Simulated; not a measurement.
Reaction (ligand exchange at the Si–C bond): `CCC[SiH2]S` + `BO` → `BO[SiH2]S` + `CCC`

Isolated molecules relaxed with PBE0-D4/def2-TZVP; ΔE leaves out vibrations. CCSD(T)/CBS is the MP2 limit (def2-TZVPP, def2-QZVPP) plus CCSD(T) − MP2 in def2-TZVPP, frozen cores. This one scheme is used for every species. DFT in def2-TZVPP. B3LYP here is the variant with VWN-RPA as its local correlation; programs differ in this. Each species was taken in one conformer, which may not be the lowest.

CCSD(T)/CBS gives -0.96 eV.

Question: Another level gave -1.05 eV. Which?
A. B3LYP-D4/def2-TZVPP
B. PBE-D4/def2-TZVPP
C. B3LYP/def2-TZVPP
D. ωB97M-V/def2-TZVPP

Answer: C. B3LYP -1.05, ωB97M-V -0.95, PBE-D4 -0.83, B3LYP-D4 -0.99 eV.

Largest T1 diagnostic among the species: 0.014.

In def2-TZVPP, CCSD(T) changes the Hartree–Fock value by +0.26 eV (the triples alone add +0.04 eV) and MP2 changes it by +0.26 eV. The D4 term adds +0.06 eV with B3LYP and +0.04 eV with PBE0; it sums over pairs of atoms, weighted by their polarisabilities, and B3LYP, whose exchange is more repulsive, gets the larger term.

CCSD(T)/CBS has its own doubt, a few kJ/mol and more with outer-core shells, so smaller differences from it don't rank the levels.

Wall times of runs on species here (5 to 15 atoms): PBE0-D4/def2-TZVPP single point (4 runs), 0.65 to 4.5 s each on 2 threads, plus one NVIDIA H100 GPU for one of the runs; PBE0-D4/def2-TZVP vibrational analysis (3 runs), 13 s to 2.5 min each on 2 threads. They ran on AMD EPYC 7R13 or Intel Xeon Platinum 8175M (where recorded). Some hosts and some GPUs were shared, and the program was a development build.
